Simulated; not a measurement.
All-electron atom: U80+ in [Ne] 3s2.

All-electron calculation, Dirac Kohn-Sham, BLYP, spin-unpolarised, spherical densities, finite nucleus; Fermi nuclear charge, rms radius 5.8571 fm. Program: a radial shooting solver on a logarithmic mesh with Libxc functionals.

Energy parts (eV):
| part | energy |
|---|---|
| total | -518741.37 |
| kinetic | 672652.68 |
| electron-nucleus | -1220702.98 |
| Hartree | 34762.14 |
| exchange-correlation | -5453.22 |

Orbitals (lengths in bohr, moments of r in powers of bohr; r(90%) holds 90 % of the orbital's charge):
orbital  occ.  eigenvalue (eV)      <r>  r(90%)
1s1/2       2        -123709.2  0.01365  0.0253
2s1/2       2        -29219.86  0.05585  0.0882
2p1/2       2        -28591.22  0.04513  0.0762
2p3/2       4        -24651.39  0.05499  0.0891
3s1/2       2        -11952.38   0.1363   0.200

The highest occupied level is 3s1/2 at -11952.4 eV. For comparison, the ionisation energy in NIST's Atomic Spectra Database is 11990 eV (theoretical). In exact Kohn-Sham theory the highest level is minus the ionisation energy; the functional's error, spin-orbit coupling or QED terms that a run lacks, the filling of open shells and the uncertainty of a tabulated value can all part the two. Summed over all electrons, <r^2> = 0.07063 bohr^2, which gives a Langevin (diamagnetic) susceptibility term of -0.0559 x 10^-6 cm^3/mol.

Timing: the calculation behind this needed 0.04 s of wall time on one thread (processor not recorded).
